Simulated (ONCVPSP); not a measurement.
Pseudopotential generation for lead: ONCV, PBE, scalar-relativistic.

```json
{
 "Element": "lead",
 "Generator": "ONCVPSP 4.0.1",
 "Type": "optimised norm-conserving Vanderbilt (ONCV)",
 "Functional": "PBE",
 "Relativity": "scalar-relativistic",
 "Frozen core": "[Xe] 4f14 5d10",
 "Valence charge": "4",
 "Reference configuration": "6s2 6p1 (charge +1)",
 "Partial waves": "6s: rc 2.05 bohr, ncon 3, nbas 8, qcut 3.4 1/bohr, 2 projectors, debl 2.9 Ha; 6p: rc 2.65 bohr, ncon 4, nbas 8, qcut 3.6 1/bohr, 2 projectors, debl 2.2 Ha; d scattering state at 0.34 Ha: rc 2.05 bohr, ncon 5, nbas 9, qcut 4.9 1/bohr, 2 projectors, debl 3 Ha",
 "Local potential": "polynomial inside 1.45 bohr (lpopt 4, dvloc0 3 Ha)",
 "Core correction": "Teter function fitted to the true core (icmod 2), fcfact 0.7"
}
```

All-electron outer shells of the reference configuration (PBE, scalar-relativistic, ld1.x):

| shell | level (eV) | outermost node (bohr) | outermost maximum (bohr) |
| --- | --- | --- | --- |
| 5p | -93.54 | 0.49 | 0.88 |
| 5d | -28.85 | 0.52 | 1.07 |
| 6s | -19.23 | 1.01 | 1.95 |
| 6p | -9.86 | 1.18 | 2.50 |

Is a potential produced?

No. ONCVPSP 4.0.1 stopped with "optimize: ERROR ps0norm > uunorm, code will stop": the continuity conditions at rc already need more norm inside rc than the all-electron wave has, so norm conservation cannot be met. It happened in the d channel.

The ONCVPSP run behind this lasted 1.3 s of wall time on one thread (processor not recorded).
